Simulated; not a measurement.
Values are calculated unless marked as measured or tabulated.
Species: Fl I. Configuration: [Rn] 5f14 6d10 7s2 7p2 (a chosen configuration; the ground configuration is not known).

Level of theory: scalar-relativistic Kohn-Sham, PBE, spin-polarised, spherical densities, finite nucleus; open shells are filled with parallel spins first (spin-orbit coupling, left out, can overturn this in heavy ions); Fermi nuclear charge, rms radius 6.1 fm (estimated from 0.836 A^(1/3) + 0.57 fm) (a radial shooting solver on a logarithmic mesh with Libxc functionals).

Energy parts (Ry):
part                        energy
total                  -98461.6540
kinetic                132454.4371
electron-nucleus      -264312.7550
Hartree                 34809.5809
exchange-correlation    -1412.9170

Orbitals (lengths in bohr, moments of r in powers of bohr; <r^-3> diverges for s and p1/2; r(max) is where P^2 peaks):
| orbital | occ. | eigenvalue (Ry) | <r^-3> | r(max) | <1/r> |
|---|---|---|---|---|---|
| 1s up | 1 | -14834.06 | - | 0.005008 | 196.3 |
| 1s down | 1 | -14834.06 | - | 0.005008 | 196.3 |
| 2s up | 1 | -3047.405 | - | 0.03307 | 46.33 |
| 2s down | 1 | -3047.405 | - | 0.03307 | 46.33 |
| 2p up | 3 | -2258.789 | 126700 | 0.03107 | 32.17 |
| 2p down | 3 | -2258.788 | 126700 | 0.03107 | 32.17 |
| 3s up | 1 | -820.4755 | - | 0.09615 | 16.41 |
| 3s down | 1 | -820.4750 | - | 0.09615 | 16.41 |
| 3p up | 3 | -610.6650 | 33620 | 0.1054 | 12.60 |
| 3p down | 3 | -610.6645 | 33620 | 0.1054 | 12.60 |
| 3d up | 5 | -488.0450 | 2867 | 0.08758 | 11.29 |
| 3d down | 5 | -488.0447 | 2867 | 0.08758 | 11.29 |
| 4s up | 1 | -236.5737 | - | 0.2134 | 7.157 |
| 4s down | 1 | -236.5731 | - | 0.2134 | 7.157 |
| 4p up | 3 | -168.7530 | 9840 | 0.2406 | 5.741 |
| 4p down | 3 | -168.7525 | 9840 | 0.2406 | 5.741 |
| 4d up | 5 | -122.1427 | 793.2 | 0.2436 | 5.122 |
| 4d down | 5 | -122.1422 | 793.2 | 0.2436 | 5.122 |
| 4f up | 7 | -79.53543 | 186.2 | 0.2049 | 4.755 |
| 4f down | 7 | -79.53489 | 186.2 | 0.2049 | 4.755 |
| 5s up | 1 | -62.53612 | - | 0.4243 | 3.396 |
| 5s down | 1 | -62.53511 | - | 0.4243 | 3.396 |
| 5p up | 3 | -39.87130 | 2849 | 0.4888 | 2.750 |
| 5p down | 3 | -39.87039 | 2849 | 0.4888 | 2.750 |
| 5d up | 5 | -22.78180 | 204.2 | 0.5370 | 2.352 |
| 5d down | 5 | -22.78057 | 204.2 | 0.5370 | 2.352 |
| 6s up | 1 | -11.92773 | - | 0.8345 | 1.562 |
| 6s down | 1 | -11.92497 | - | 0.8345 | 1.561 |
| 5f up | 7 | -7.22846 | 35.83 | 0.5881 | 1.925 |
| 5f down | 7 | -7.22673 | 35.84 | 0.5881 | 1.925 |
| 6p up | 3 | -5.69045 | 595.9 | 1.015 | 1.195 |
| 6p down | 3 | -5.68846 | 596.0 | 1.016 | 1.195 |
| 6d up | 5 | -1.26076 | 25.93 | 1.295 | 0.8353 |
| 6d down | 5 | -1.24422 | 26.39 | 1.293 | 0.8422 |
| 7s up | 1 | -1.15415 | - | 1.892 | 0.5872 |
| 7s down | 1 | -1.10107 | - | 1.875 | 0.5963 |
| 7p up | 2 | -0.26669 | 40.31 | 2.850 | 0.3524 |
| 7p down | 0 | -0.18035 | 41.98 | 2.821 | 0.3561 |

The highest occupied level is 7p up at -3.628 eV. The density falls to 0.001 e/bohr^3 at r = 4.83 bohr.

Time and hardware: the calculation behind this took 0.51 s (wall time) on one thread (processor not recorded).
